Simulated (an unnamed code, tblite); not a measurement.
Removing and adding an electron: trans-PdMe2(CNMe)2 (C₆H₁₂N₂Pd). Charge 0, multiplicity 1. Geometry: PBE-D4/def2-SVP. The unnamed code, gas phase; energy differences of separate SCF runs; the oxidised species was run as a doublet alone; the reduced species was run as a doublet alone.

```
atom   x (Å)   y (Å)   z (Å)
 Pd1  -0.013  -0.011   0.001
  C2   0.811  -0.816   1.812
  H3   1.784  -0.316   2.004
  H4   0.987  -1.908   1.738
  H5   0.145  -0.632   2.680
  C6   0.784  -1.447  -1.006
  N7   1.277  -2.326  -1.626
  C8   1.866  -3.370  -2.364
  H9   2.844  -3.656  -1.924
 H10   2.030  -3.061  -3.417
 H11   1.207  -4.263  -2.360
 C12  -0.813   0.816  -1.810
 H13  -0.081   1.551  -2.210
 H14  -1.773   1.340  -1.632
 H15  -0.982   0.037  -2.581
 C16  -0.809   1.427   1.008
 N17  -1.295   2.311   1.627
 C18  -1.871   3.364   2.362
 H19  -1.917   4.289   1.750
 H20  -1.278   3.573   3.276
 H21  -2.904   3.098   2.670
```

In the def2 sets Pd takes a core potential; there is no spin–orbit coupling. The xTB rows come from tblite. HOMO above LUMO, or a gap near zero within one spin, warns that the state may not be the lowest or that an electron is smeared out.

**Question.** Estimate orbital energies and vertical ionisation energies and electron affinities at: GFN1-xTB; GFN2-xTB; PBE-D4/def2-TZVP; PBE-D4/def2-TZVPD; r2SCAN-D4/def2-TZVP; r2SCAN-D4/def2-TZVPD; PBE0-D4/def2-TZVP; PBE0-D4/def2-TZVPD.

**Answer.** 
```json
{"level": "GFN1-xTB", "−HOMO (eV)": "9.74", "vertical IE (eV)": "12.35", "−LUMO (eV)": "7.37", "vertical EA (eV)": "4.85", "HOMO–LUMO gap (eV)": "2.37", "IE − EA (eV)": "7.51", "remarks": "–"}
{"level": "GFN2-xTB", "−HOMO (eV)": "8.57", "vertical IE (eV)": "11.18", "−LUMO (eV)": "6.71", "vertical EA (eV)": "4.16", "HOMO–LUMO gap (eV)": "1.86", "IE − EA (eV)": "7.01", "remarks": "–"}
{"level": "PBE-D4/def2-TZVP", "−HOMO (eV)": "4.38", "vertical IE (eV)": "6.86", "−LUMO (eV)": "1.62", "vertical EA (eV)": "–", "HOMO–LUMO gap (eV)": "2.76", "IE − EA (eV)": "–", "remarks": "–"}
{"level": "PBE-D4/def2-TZVPD", "−HOMO (eV)": "4.42", "vertical IE (eV)": "–", "−LUMO (eV)": "1.66", "vertical EA (eV)": "-0.30", "HOMO–LUMO gap (eV)": "2.76", "IE − EA (eV)": "–", "remarks": "HOMO above zero (-1 doublet), gap within one spin near zero (-1 doublet)"}
{"level": "r2SCAN-D4/def2-TZVP", "−HOMO (eV)": "4.52", "vertical IE (eV)": "6.76", "−LUMO (eV)": "1.46", "vertical EA (eV)": "–", "HOMO–LUMO gap (eV)": "3.05", "IE − EA (eV)": "–", "remarks": "–"}
{"level": "r2SCAN-D4/def2-TZVPD", "−HOMO (eV)": "4.53", "vertical IE (eV)": "–", "−LUMO (eV)": "1.49", "vertical EA (eV)": "-0.47", "HOMO–LUMO gap (eV)": "3.05", "IE − EA (eV)": "–", "remarks": "HOMO above zero (-1 doublet)"}
{"level": "PBE0-D4/def2-TZVP", "−HOMO (eV)": "5.27", "vertical IE (eV)": "6.82", "−LUMO (eV)": "0.74", "vertical EA (eV)": "–", "HOMO–LUMO gap (eV)": "4.53", "IE − EA (eV)": "–", "remarks": "–"}
{"level": "PBE0-D4/def2-TZVPD", "−HOMO (eV)": "5.29", "vertical IE (eV)": "–", "−LUMO (eV)": "0.77", "vertical EA (eV)": "-0.57", "HOMO–LUMO gap (eV)": "4.52", "IE − EA (eV)": "–", "remarks": "HOMO above zero (-1 doublet)"}
```

   A HOMO above zero means that the electron is unbound at that level or that self-interaction error raises the level; the energy of removing that electron tells which. Raw xTB energy differences between charge states are shifted by several eV; the methods need an empirical correction for them. A negative affinity means that the extra electron isn't bound; its size then hangs on the basis.

Wall times with 21 atoms in the input: PBE-D4/def2-TZVP single point in the unnamed code (2 runs), 3 to 5 s each on 4 threads; r2SCAN-D4/def2-TZVP single point in the unnamed code (2 runs), 6 to 8.5 s each on 4 threads; PBE-D4/def2-TZVPD single point in the unnamed code (2 runs), 4.9 to 12 s each on 4 threads; PBE0-D4/def2-TZVP single point in the unnamed code (2 runs), 6.5 to 13 s each on 4 threads; r2SCAN-D4/def2-TZVPD single point in the unnamed code (2 runs), 7 to 98 s each on 4 threads; PBE0-D4/def2-TZVPD single point in the unnamed code (2 runs), 9 s to 3.5 min each on 4 threads. They ran on Intel Xeon 6975P-C. The hosts were shared, so the times are rough. The unnamed code was a development build.
